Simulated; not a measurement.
Reaction (formal exchange of groups at the Se–C bond): `FC1([SeH])C=N1` + `N[SiH2][AlH2]` → `N[SiH2][AlH][SeH]` + `FC1C=N1`

Gas-phase electronic energies from the program, PBE0-D4/def2-TZVP geometries. CBS: MP2 limit from def2 TZ/QZ plus the TZ coupled-cluster correction, frozen cores. For Se outer-core shells are correlated without core-valence functions, which leaves a few kJ/mol of doubt a bond. Scalar relativity is left out up to krypton. One conformer a species, not always the lowest.

```
             level  ΔE (eV)
CCSD(T)/def2-TZVPP    -1.88
    MP2/def2-QZVPP    -1.92
```

**Question.** What does CCSD(T)/CBS give? (An estimate is asked.)

**Answer.** The calculation gave: -1.93 eV. The listed levels differ from it by 0.05, 0.01 eV.

Largest T1 diagnostic among the species: 0.012.

In def2-TZVPP, CCSD(T) changes the Hartree–Fock value by +0.10 eV (the triples alone add +0.02 eV) and MP2 changes it by +0.09 eV. From PBE to PBE0 (25 % exact exchange), in def2-TZVPP and without D4, ΔE moves by −0.06 eV.

CCSD(T)/CBS has its own doubt, a few kJ/mol and more with outer-core shells, so smaller differences from it don't rank the levels.

Wall-clock times of runs on species here (6 to 10 atoms): PBE0-D4/def2-TZVPP single point (4 runs), 1.4 to 4.2 s each; PBE0-D4/def2-TZVP vibrational analysis (3 runs), 44 to 86 s each. They ran on 2 to 4 threads of AMD EPYC 7B13 or Arm Neoverse V1 (where recorded). Some hosts were shared, so the times are rough. The program was a development build.
